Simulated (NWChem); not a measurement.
```
           SMILES   formula       geometry optimised at
-  --------------  --------  --------------------------
A        COB(F)Cl  CH3BClFO               PBE0/def2-SVP
B        ClB(OC)I  CH3BClIO               PBE0/def2-SVP
C           COBCl   CH4BClO               PBE0/def2-SVP
D  [SiH](Cl)(Cl)N  SiNH3Cl2  B3LYP/6-31G* (spherical d)
```

**Question.** Rank by lowest singlet excitation energy, lowest first, as NWChem gives it at PBE0/def2-SVPD, TDA; def2 core potentials past Kr. Flexible species stand in one conformer each, which need not be the lowest.

**Answer.** B (5.53 eV), C (6.72 eV), D (7.05 eV), A (8.16 eV)
